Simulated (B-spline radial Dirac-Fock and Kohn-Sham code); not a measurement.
# Photoemission from At at 9530 eV, detector at θ = 45°, φ = 0°

System: the free astatine atom, configuration [Xe] 4f14 5d10 6s2 6p5. Model: Dirac-Hartree-Slater photoionisation with a Latter tail; cross sections with all multipoles, angular parameters from the dipole term and its interference with E2. Program: a radial atomic solver. Thresholds are tabulated edges, those marked * orbital energies of the model. For linearly polarised light dσ/dΩ = σ/(4π) [1 + β P₂(cos θ) + (δ + γ cos²θ) sin θ cos φ], with θ from the polarisation vector and φ the angle between the beam and the projection of the electron momentum on the plane normal to the polarisation. The dipole factor is 1 + βP₂ and the non-dipole term is the rest of the bracket. Open shells are filled statistically over j.

```csv
subshell,threshold (eV),σ (kb),β,γ,δ,dipole factor,non-dipole term,dσ/dΩ (kb/sr)
3s,4317.0,5.14,1.89,0.06,-0.004,1.473,+0.019,0.610
3p1/2,4008.0,7.13,1.59,0.10,0.000,1.398,+0.034,0.812
3p3/2,3426.0,12.8,1.70,0.17,0.027,1.425,+0.078,1.53
3d3/2,2909.0,8.24,1.30,1.07,0.148,1.325,+0.483,1.19
3d5/2,2787.0,10.6,1.19,1.13,0.159,1.297,+0.510,1.53
4s,1042.0,1.49,1.90,-0.15,-0.005,1.475,-0.056,0.168
4p1/2,886.0,1.80,1.64,0.30,-0.003,1.410,+0.105,0.216
4p3/2,740.0,3.07,1.75,0.40,0.023,1.439,+0.157,0.390
4d3/2,533.0,1.73,1.32,1.26,0.126,1.330,+0.535,0.256
4d5/2,507.0,2.22,1.17,1.27,0.146,1.292,+0.552,0.326
4f5/2,210.0,0.236,0.78,1.57,0.389,1.196,+0.830,0.0381
4f7/2,210.0,0.286,0.75,1.55,0.404,1.188,+0.833,0.0460
5s,195.0,0.351,1.90,-0.17,-0.005,1.475,-0.062,0.0395
5p1/2,148.0,0.380,1.64,0.35,-0.004,1.411,+0.122,0.0463
5p3/2,115.0,0.627,1.76,0.45,0.022,1.441,+0.175,0.0806
5d3/2,48.54*,0.259,1.32,1.29,0.122,1.330,+0.543,0.0385
5d5/2,44.33*,0.326,1.16,1.29,0.144,1.290,+0.559,0.0480
6s,22.51*,0.0553,1.90,-0.17,-0.005,1.476,-0.063,0.00621
6p1/2,11.51*,0.0367,1.65,0.36,-0.004,1.411,+0.125,0.00448
6p3/2,8.17*,0.0516,1.76,0.46,0.022,1.441,+0.178,0.00664
```

Values without a named source are computed, but for edge energies of neutral atoms, which are taken from tables.
